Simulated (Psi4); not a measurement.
Here is a job for Psi4.
```
memory 2 GB

molecule {
-1 2
Ge    0.01772041    0.00659318    1.06702307
Br    1.10832851   -1.68300099   -0.49594218
Br   -1.12453002    1.67697294   -0.47962177
}

set {
  basis 6-311g**
  reference uks
}

energy('b3lyp')
print_variables()
```

Q: Give the total energy at the level Psi4 with B3LYP/6-311G**.

A: -7225.4611 Eh

Q: Give the <S^2> at the level B3LYP/6-311G**.

A: 0.753

Q: Estimate the nuclear repulsion energy that B3LYP/6-311G** returns for this input.

A: 626.0841 Eh

A gas-phase anion may not be bound at this level; its values then depend on the basis.

These values belong to the state on which the SCF converged, which isn't shown to be the lowest.

Q: Roughly what does it cost on one core?

A: around 17 core-seconds (rough).
